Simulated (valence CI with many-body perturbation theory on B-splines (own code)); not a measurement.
## Pa⁶⁰⁺: key properties

Level of theory: relativistic CI+MBPT: three valence electrons over a frozen Dirac-Fock core [Ar] 3d10, a basis of 11 s, 11 p, 9 d, 7 f, 5 g, 2 h, 1 i functions for each j, with the one-electron correlation potential Σ1, the two-electron term Σ2, the three-electron term Σ3, Breit, model QED; selected CI, second order for the rest (own B-spline code, finite nucleus).

The last digits are not significant, and no measured levels were compared; by estimate large intervals hold to a few tenths of a per cent, small ones and those within an open d or f shell to about a per cent.

Levels are named by their leading jj configuration (3d3/2^4 stands for four electrons in 3d with j = 3/2), which in mixed levels can hold well under half, so a name can repeat and another be missing.

Rates and lifetimes use the calculated energies. Strong lines usually hold to 10 to 20 %, long lifetimes can be off by a factor of two.

(1) What is the ground level?

(2) Where does the other parity begin?

(3) How well does LS coupling describe the low levels?

(4) What is the ionisation energy?

(5) Among levels below 9649.6 × 10³ cm⁻¹, which E1 lines absorb most strongly from the ground level?

(6) Name the longest-lived excited levels whose lifetime is computed, and their main decay.

(7) What are the static dipole polarisabilities of the lowest levels?

Results:

(1) (4s^2 4p1/2) J=1/2, composition 100 % 4s2 4p 2P°, g = 0.653.

(2) At (4s 4p1/2^2) J=1/2, 1164.8 × 10³ cm⁻¹.

(3) Among the lowest 20 levels the leading LS term, summed over configurations, holds 64 % on average. For single configurations the figures are 64 % in LS and 98 % in jj coupling. Terms mix most in the J = 3/2 level at 5386.9 × 10³ cm⁻¹, where the leading one holds 31 %.

(4) 4162.3 eV; NIST lists 4161 ± 10 eV (theoretical).

(5) to (4s^2 4d3/2) J=3/2 at 2.374 nm, f = 0.956; to (4s 4p1/2 4p3/2) J=3/2 at 2.752 nm, f = 0.501; to (4s 4p1/2 4p3/2) J=1/2 at 2.737 nm, f = 0.438.

(6) (4s 4p3/2 4d5/2) J=9/2 at 8003.5 × 10³ cm⁻¹ lives 7.74 ns, mostly by M1 to (4s 4p1/2 4d5/2) J=7/2; (4s^2 4p3/2) J=3/2 at 2402.0 × 10³ cm⁻¹ lives 3.16 ns, mostly by E1 to (4s 4p1/2^2) J=1/2.

(7) (4s^2 4p1/2) J=1/2 0.00957 bohr³, of which the core gives 0.000737.

The run behind this took 1.8 min of wall time on one thread of Arm Neoverse V1. The host was shared, so the time is rough.
